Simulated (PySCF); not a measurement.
1-chlorocyclobutene (C4H5Cl), SMILES ClC1=CCC1. Heavy atoms are numbered as in [Cl:1][C:2]1=[CH:3][CH2:4][CH2:5]1. Hydrogens are named by the atom that carries them.

Coordinates come from a PBE-D3(BJ)/def2-SVP optimisation.

Computed with PBE/def2-TZVP in PySCF.

Atomic charges (e), one atom of each kind:

| atom | Mulliken | IAO | meta-Löwdin |
|---|---|---|---|
| Cl1 | -0.09 | -0.01 | -0.03 |
| C2 | 0.00 | -0.03 | -0.01 |
| C3 (CH) | -0.17 | -0.18 | -0.15 |
| C4 (CH2) | -0.12 | -0.25 | -0.19 |
| C5 (CH2) | -0.14 | -0.27 | -0.21 |
| H on C3 | 0.12 | 0.15 | 0.13 |
| H on C4 | 0.10 | 0.14 | 0.11 |
| H on C5 | 0.10 | 0.15 | 0.12 |

**Question.** Give the Mayer and Wiberg (Löwdin basis) orders of the bonds. (The exact figures need the calculation; the answer reports its results.)

**Answer.** 
| bond | Mayer | Wiberg |
|---|---|---|
| Cl1–C2 | 1.14 | 1.77 |
| C2–C3 | 1.71 | 1.90 |
| C3–C4 | 1.05 | 1.19 |
| C2–C5 | 1.05 | 1.19 |
| C4–C5 | 1.08 | 1.13 |
